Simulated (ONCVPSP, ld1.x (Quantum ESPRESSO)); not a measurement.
# Hardness and transferability of assorted potentials

Generated with ld1.x 7.5 (TM, RRKJ, ultrasoft, PAW), atompaw 4.2 or ONCVPSP 4.0.1. The cutoff is in Ry: for ld1.x and atompaw files where the sum of valence levels is converged to 10 mRy in a Bessel basis, for ONCV files where the hardest occupied wave has 1 mHa per electron of residual kinetic energy. The error is the largest all-electron minus pseudo excitation energy over each file’s own test configurations (ionisations up to +4, promotions, holes and added fractions of an electron), all of which were solved. The labels leave out finer settings (local radius, basis sizes, second energies), which also bear on the numbers. Spin-polarised tests are not counted. The rows are a selection from randomly drawn settings: files with unsolved tests, undetermined cutoffs or missed reference levels are left out.

A true bound ghost makes a file unfit for plane-wave use even where its test errors are small: the radial tests pick states by their node count and pass the ghost by.

| element | potential | cutoff (Ry) | largest error (meV) | bound ghosts |
| --- | --- | --- | --- | --- |
| Mn | ONCV, PBEsol, scalar-relativistic, rc 1.30/0.80/1.10 (spd), local smoothed, core correction yes, reference 3s2 3p6 3d5 4s1.75, qcut 7.6/10.2/11.8, projectors 2/2/2 | 123 | +0.5 | none |
| Zn | ONCV, PBE, scalar-relativistic, rc 1.55/1.70/1.05 (spd), local smoothed, core correction no, reference 3d10 4s1, qcut 4/4.1/12.6, projectors 2/2/2 | 148 | +73 | s |
| Zr | TM, PBEsol, fully relativistic, rc 2.34/1.45/2.90 (spd), local s, core correction yes, reference 4p6 4d2 5s2 5p0 | 50 | -554 | none |
| Mo | ONCV, revPBE, scalar-relativistic, rc 1.75/1.90/2.25 (spd), local smoothed, core correction yes, reference 4s2 4p6 4d4 5s2, qcut 6.3/9.1/7.8, projectors 2/2/2 | 34 | -8.2 | none |
| Cd | TM, PBE, scalar-relativistic, rc 2.60/2.25/1.70 (spd), local smoothed, core correction no, reference 4d10 5s2 5p0 | 70 | -440 | none |
| Bi | TM, LDA (PZ), scalar-relativistic, rc 1.22/1.96/2.10 (spd), local p, core correction yes, reference 6s2 6p3 | 180 | -214 | d |
| U | ONCV, PBE, scalar-relativistic, rc 2.50/3.10/4.00/1.50 (spdf), local smoothed, core correction yes, reference 5f3 6s2 6p6 6d1 7s1 7p1, qcut 4.4/4.8/4.7/13.5, projectors 2/2/2/3 | 111 | +141 | s, p |

Question: Fill in the row for Ra: ONCV, PBE, scalar-relativistic, rc 2.55/2.80/2.50 (spd), local smoothed, core correction yes, reference 6s2 6p6 7s1.5, qcut 4.1/5/3.6, projectors 2/2/1.

Answer: cutoff 15 Ry, largest error -29 meV, bound ghosts: none.

Cost: 8 timed runs behind this took 3 to 6.6 s of wall time each (median 5.1 s), on one thread (processor not recorded).
